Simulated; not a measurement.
Calculated with an electronic-structure code (gas phase, PBE0-D4/def2-TZVP geometries, no zero-point term in ΔE). CCSD(T)/CBS adds triple-zeta CCSD(T) − MP2 to the extrapolated MP2 energy (def2 sets, frozen cores). Functionals use def2-TZVPP. HSE06 is defined as in plane-wave codes. Elements past krypton have def2 core potentials. For I outer-core shells are correlated without core-valence functions, which leaves a few kJ/mol of doubt a bond. One conformer a species, not always the lowest.

Reaction (formal exchange of groups at the Si–C bond): `FC([SiH3])I` + `COC1O[SiH2]1` → `[SiH3]OC1O[SiH2]1` + `CC(F)I`

Is it downhill or uphill in electronic energy at CCSD(T)/CBS, and by how much? (Best estimate.)

The calculation gave: Downhill: ΔE = -156.4 kJ/mol.

What do these levels give: LDA (SPW92), B2PLYP, revPBE, BLYP, PBE0, r2SCAN0, HSE06, RPA@PBE/def2-TZVPP, HF/def2-SVP, CCSD/def2-SVP, HF/CBS(def2), MP2/CBS(def2)? (Estimate.)

The calculation gave: LDA (SPW92) -149.4, B2PLYP -155.8, revPBE -140.9, BLYP -145.5, PBE0 -150.3, r2SCAN0 -159.2, HSE06 -150.1, RPA@PBE/def2-TZVPP -148.9, HF/def2-SVP -150.5, CCSD/def2-SVP -148.2, HF/CBS(def2) -165.0, MP2/CBS(def2) -163.2 kJ/mol.

Largest T1 diagnostic among the species: 0.015.

From PBE to PBE0 (25 % exact exchange), in def2-TZVPP and without D4, ΔE moves by −6.9 kJ/mol. Leaving LDA and LC-ωPBE aside and taking each functional with its dispersion term where it has one, the values, not all of them listed here, spread over 17.6 kJ/mol, from B97M-V to revPBE-D4. LDA lies −6.0 kJ/mol from PBE without D4.

Wall times of runs on species here (8 to 11 atoms): revPBE-D4/def2-TZVPP single point (4 runs), 1.6 to 2.5 s each; PBE0-D4/def2-TZVPP single point (4 runs), 2.2 to 3.4 s each; B97M-V/def2-TZVPP single point (4 runs), 6 to 12 s each; CCSD(T)/def2-TZVPP single point (4 runs), 65 s to 3.1 min each. They ran on 2 to 4 threads of Arm Neoverse V2 or Intel Xeon Platinum 8175M (where recorded). Some hosts were shared, so the times are rough. The program was a development build.
